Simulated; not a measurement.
`CNB(NC)NC` and `C[NH][In]([NH]C)[NH]C` differ in one element.

PBE0-D4/def2-TZVP geometries, multiplicity 1. Each molecule was computed in one conformer, which needn't be the lowest.

Elements past krypton have def2 core potentials.

```tsv
property	`CNB(NC)NC`
HOMO energy (B3LYP/def2-TZVPP) / eV	-5.83
size of the dipole moment (PBE/def2-TZVPP) / D	0.53
HOMO energy (PBE0/def2-TZVPP) / eV	-6.05
HOMO–LUMO gap (PBE/def2-TZVPP) / eV	4.96
LUMO energy (B3LYP/def2-TZVPP) / eV	0.72
LUMO energy (PBE/def2-TZVPP) / eV	0.26
```

Problem. What does the change do to each property? (Estimate.)

Solution. The program gave:
| property | `C[NH][In]([NH]C)[NH]C` | shift |
| --- | --- | --- |
| HOMO energy (B3LYP/def2-TZVPP) / eV | -5.77 | 0.06 |
| size of the dipole moment (PBE/def2-TZVPP) / D | 1.45 | 0.92 |
| HOMO energy (PBE0/def2-TZVPP) / eV | -5.99 | 0.06 |
| HOMO–LUMO gap (PBE/def2-TZVPP) / eV | 3.22 | -1.74 |
| LUMO energy (B3LYP/def2-TZVPP) / eV | -0.91 | -1.63 |
| LUMO energy (PBE/def2-TZVPP) / eV | -1.45 | -1.71 |

With PBE0 the HOMO rises by 0.06 eV and the LUMO falls by 1.67 eV, so the gap narrows by about 1.73 eV. PBE moves the HOMO by 0.03 eV and ωB97M-V by 0.07 eV. Dipoles are sizes alone; their direction can turn.

B3LYP here is the variant with VWN-RPA as its local correlation; programs differ in this.

Positive LUMOs are unbound, so they and the gaps depend on the basis.

Wall times of runs on species here (19 atoms): PBE0-D4/def2-TZVPP single point (2 runs), 2.3 to 6.5 s each; B97M-V/def2-TZVPP single point (2 runs), 3.6 to 11 s each; wB97M-V/def2-TZVPP single point (2 runs), 8.5 to 11 s each; PBE0-D4/def2-TZVP relaxation (2 runs), 21 to 50 s each. They ran on one NVIDIA H100 GPU, with 2 threads of AMD EPYC 7R13. The hosts and some GPUs were shared with other jobs. The program was a development build.
